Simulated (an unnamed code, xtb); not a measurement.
Two isomers of C2H3ClF2Zn

We compare X, `C[C](F)(F)[Zn][Cl]`, a singlet, with Y, `FC(F)[CH2][Zn][Cl]`, a singlet. Both are isolated molecules in the gas phase, relaxed with PBE-D3(BJ)/def2-SVP; the shapes shown needn't be the lowest conformers.

X (Å):

```xyz
9

C    -1.2040    0.1570   -0.3850
C    -1.0594    0.8359    0.9583
Cl   -0.8753   -1.7193    4.1855
F     0.0819    1.6182    0.9363
F    -2.1225    1.7050    1.1298
Zn   -0.9698   -0.3971    2.5266
H    -1.2432    0.9325   -1.1791
H    -0.3424   -0.5109   -0.5793
H    -2.1358   -0.4402   -0.4219
```

Y (Å):

```tsv
atom	x (Å)	y (Å)	z (Å)
C	-2.1791	-0.5018	-0.4146
C	-1.5656	0.0323	0.8532
Cl	-4.9325	-3.3733	0.3992
F	-0.4013	0.7106	0.5989
F	-1.2440	-1.0147	1.6991
Zn	-3.4977	-1.8694	-0.0045
H	-2.6152	0.3234	-1.0128
H	-1.3723	-0.9676	-1.0202
H	-2.2369	0.7207	1.4186
```

**Question.** Estimate E(Y) − E(X) at the level CCSD(T)/def2-SVP + ΔMP2/def2-TZVPP.

**Answer.** Calculated at CCSD(T)/def2-SVP + ΔMP2/def2-TZVPP: E(Y) − E(X) = −37.2 kJ/mol, so structure Y lies lower.

The same difference at several levels:

| level | geometry | E(Y) − E(X) (kJ/mol) | departure from the last row (kJ/mol) | job, with rough time for the two |
| --- | --- | --- | --- | --- |
| PBE-D3(BJ)/def2-SVP | PBE-D3(BJ)/def2-SVP | −25.9 | +11.3 | optimisation, 83 s |
| HF/def2-SVP | PBE-D3(BJ)/def2-SVP | −42.5 | −5.3 | part of the CCSD(T) run |
| MP2/def2-SVP | PBE-D3(BJ)/def2-SVP | −40.8 | −3.6 | part of the CCSD(T) run |
| CCSD(T)/def2-SVP | PBE-D3(BJ)/def2-SVP | −36.0 | +1.2 | single point |
| CCSD(T)/def2-SVP + ΔMP2/def2-TZVPP | PBE-D3(BJ)/def2-SVP | −37.2 |  | single point, 2.1 min |

As drawn, both hold the same kinds of bond in the same numbers. Structure X has 1 methyl group, Y 0.

The levels shown agree on the order. The largest departure from CCSD(T)/def2-SVP + ΔMP2/def2-TZVPP is that of PBE-D3(BJ)/def2-SVP, 11.3 kJ/mol. Levels run at GFN2-xTB geometries aren't shown. The last row adds to CCSD(T) the change of the MP2 difference between the two basis sets, here −1.2 kJ/mol.

With harmonic frequencies from PBE-D3(BJ)/def2-SVP (ideal gas, rigid rotor, one conformer each, 298.15 K, 1 atm): on the last row, ΔE + ΔZPE = −34.2 kJ/mol. A mode under 50 cm⁻¹ makes harmonic enthalpies and free energies unreliable, so none is given.

The correlated steps freeze 14 core orbitals; the last core shell of Zn is correlated, in a basis made for valence electrons. Run with the unnamed code; the last row on 2 threads of AMD EPYC 7R43 64-Core Processor (Zen 3) on a shared host.
